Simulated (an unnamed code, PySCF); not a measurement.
Reaction R1 → P1, each structure at its B3LYP-D3(BJ)/def2-TZVP stationary point, reached from a drawn start; harmonic modes at that level show minima.
R1, ClGe2H7O (SMILES Cl.[GeH3][O][GeH3]) (charge 0, multiplicity 1):
```xyz
11

O      0.08265    -0.19916    -0.12334
Ge    -1.63310    -0.26215     0.41927
H     -2.14434    -1.62383    -0.05718
H     -2.38120     0.91105    -0.23774
H     -1.65056    -0.12987     1.95220
Ge     1.26992     1.13407     0.11144
H      0.70621     2.39542    -0.56600
H      2.55478     0.63568    -0.55436
H      1.43894     1.35736     1.62445
H      0.65750    -1.57906    -0.96221
Cl     1.09941    -2.63959    -1.60641
```
P1, ClGe2H7O (SMILES [Cl][GeH3].[OH][GeH3]) (charge 0, multiplicity 1):
```
atom    x (Å)    y (Å)    z (Å)
----  -------  -------  -------
Ge    -1.0660  -1.6291   1.0346
H     -1.5012  -3.0515   1.4117
H     -1.1345  -1.3961  -0.4751
H     -1.7998  -0.5647   1.8489
Cl     1.0517  -1.5167   1.5976
Ge     0.7819   1.4541  -1.3354
H     -0.2510   2.2999  -2.0888
H      0.8772   0.0319  -1.9223
H      2.1708   2.1210  -1.3349
O      0.1417   1.3738   0.3402
H      0.7291   0.8774   0.9236
```

P less R. No zero-point or thermal terms; no spin–orbit coupling. One arrangement of each flexible species, with no search for the lowest. No counterpoise correction.

Frozen-core correlation throughout. In cc and def2 sets filled d and f shells under p-block atoms count as core. CBS: X⁻³ extrapolation of the correlation energy, Hartree–Fock from the larger set.

Programs: unnamed code (Gaussian basis) for Hartree–Fock, density functionals and correlated methods; PySCF for the D3/D4 terms. Each number belongs to the level named beside it.

PBE/def2-TZVPPD gives -30.7 kJ/mol for the reaction energy.

Q: How do the other levels lie against it? Give each less PBE: PBE-D3(BJ)/def2-TZVPPD, r2SCAN/def2-TZVPPD, PBE0/def2-TZVPPD, wB97M-V/def2-TZVPPD, B2PLYP/def2-TZVPPD, MP2/CBS(def2-TZVPPD, def2-QZVPPD), MP2/CBS(def2-TZVPPD, def2-QZVPPD) + ΔCCSD(T)/def2-TZVPPD.

A: PBE-D3(BJ)/def2-TZVPPD -0.2; r2SCAN/def2-TZVPPD 1.2; PBE0/def2-TZVPPD -2.3; wB97M-V/def2-TZVPPD -2.3; B2PLYP/def2-TZVPPD 5.9; MP2/CBS(def2-TZVPPD, def2-QZVPPD) 6.1; MP2/CBS(def2-TZVPPD, def2-QZVPPD) + ΔCCSD(T)/def2-TZVPPD 3.5 kJ/mol. 4 of 7 lie above PBE; the widest gap is to MP2/CBS(def2-TZVPPD, def2-QZVPPD).

The unnamed code is a program for electronic structure.
